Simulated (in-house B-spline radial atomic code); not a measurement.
Ionisation energies along the 34-electron series, configuration 1s2 2s2 2p6 3s2 3p6 3d10 4s2 4p1/2(2) 4p3/2(2), as differences of self-consistent energies. Dirac energy differences include first-order Breit, QED and recoil terms. NIST's values go from ground level to ground level; the uncertainty of those that are theory runs from under 0.1 % in few-electron ions to several per cent in heavy many-electron ones. Computed with a radial B-spline atomic code at the basis-set limit: Dirac-Hartree-Fock, jj configuration that fills j = l - 1/2 first, finite nuclei.

For ions that NIST doesn't list, the configuration is carried over from the isoelectronic series.

A number in brackets counts the electrons of a j subshell.

```json
{"ion": "Ds76+", "configuration after": "[Ar] 3d10 4s2 4p1/2(2) 4p3/2(1)", "ionisation energy (eV)": "6183.2", "IE/(q+1)² (eV)": "1.0429", "-ε less Coulomb ΔSCF (eV)": "0.57853", "Breit and QED recoil part (eV)": "-8.568", "tabulated value (eV)": "6190", "tabulated kind": "tabulated theory", "computed minus tabulated (eV)": "-7"}
{"ion": "Rg77+", "configuration after": "[Ar] 3d10 4s2 4p1/2(2) 4p3/2(1)", "ionisation energy (eV)": "6337.1", "IE/(q+1)² (eV)": "1.0416", "-ε less Coulomb ΔSCF (eV)": "0.58053", "Breit and QED recoil part (eV)": "-8.8752", "tabulated value (eV)": "-", "tabulated kind": "-", "computed minus tabulated (eV)": "-"}
{"ion": "Cn78+", "configuration after": "[Ar] 3d10 4s2 4p1/2(2) 4p3/2(1)", "ionisation energy (eV)": "6493.1", "IE/(q+1)² (eV)": "1.0404", "-ε less Coulomb ΔSCF (eV)": "0.58253", "Breit and QED recoil part (eV)": "-9.1899", "tabulated value (eV)": "-", "tabulated kind": "-", "computed minus tabulated (eV)": "-"}
{"ion": "Fl80+", "configuration after": "[Ar] 3d10 4s2 4p1/2(2) 4p3/2(1)", "ionisation energy (eV)": "?", "IE/(q+1)² (eV)": "?", "-ε less Coulomb ΔSCF (eV)": "?", "Breit and QED recoil part (eV)": "?", "tabulated value (eV)": "-", "tabulated kind": "-", "computed minus tabulated (eV)": "-"}
{"ion": "Mc81+", "configuration after": "[Ar] 3d10 4s2 4p1/2(2) 4p3/2(1)", "ionisation energy (eV)": "6973.3", "IE/(q+1)² (eV)": "1.0371", "-ε less Coulomb ΔSCF (eV)": "0.5885", "Breit and QED recoil part (eV)": "-10.179", "tabulated value (eV)": "-", "tabulated kind": "-", "computed minus tabulated (eV)": "-"}
{"ion": "Lv82+", "configuration after": "[Ar] 3d10 4s2 4p1/2(2) 4p3/2(1)", "ionisation energy (eV)": "?", "IE/(q+1)² (eV)": "?", "-ε less Coulomb ΔSCF (eV)": "?", "Breit and QED recoil part (eV)": "?", "tabulated value (eV)": "-", "tabulated kind": "-", "computed minus tabulated (eV)": "-"}
{"ion": "Ts83+", "configuration after": "[Ar] 3d10 4s2 4p1/2(2) 4p3/2(1)", "ionisation energy (eV)": "7303.7", "IE/(q+1)² (eV)": "1.0351", "-ε less Coulomb ΔSCF (eV)": "0.59242", "Breit and QED recoil part (eV)": "-10.876", "tabulated value (eV)": "-", "tabulated kind": "-", "computed minus tabulated (eV)": "-"}
{"ion": "Og84+", "configuration after": "[Ar] 3d10 4s2 4p1/2(2) 4p3/2(1)", "ionisation energy (eV)": "7472.0", "IE/(q+1)² (eV)": "1.0342", "-ε less Coulomb ΔSCF (eV)": "0.59435", "Breit and QED recoil part (eV)": "-11.236", "tabulated value (eV)": "-", "tabulated kind": "-", "computed minus tabulated (eV)": "-"}
```

(1) Fill in the row of Fl80+.

(2) Fill in the row of Lv82+.

## Answers

(1) ionisation energy (eV): 6811.2; IE/(q+1)² (eV): 1.0381; -ε less Coulomb ΔSCF (eV): 0.58652; Breit and QED recoil part (eV): -9.8417.

(2) ionisation energy (eV): 7137.5; IE/(q+1)² (eV): 1.0361; -ε less Coulomb ΔSCF (eV): 0.59047; Breit and QED recoil part (eV): -10.524.

Run times: 16 timed runs behind this took 0.3 to 0.66 s of wall time each (median 0.48 s), on one thread (processor not recorded).
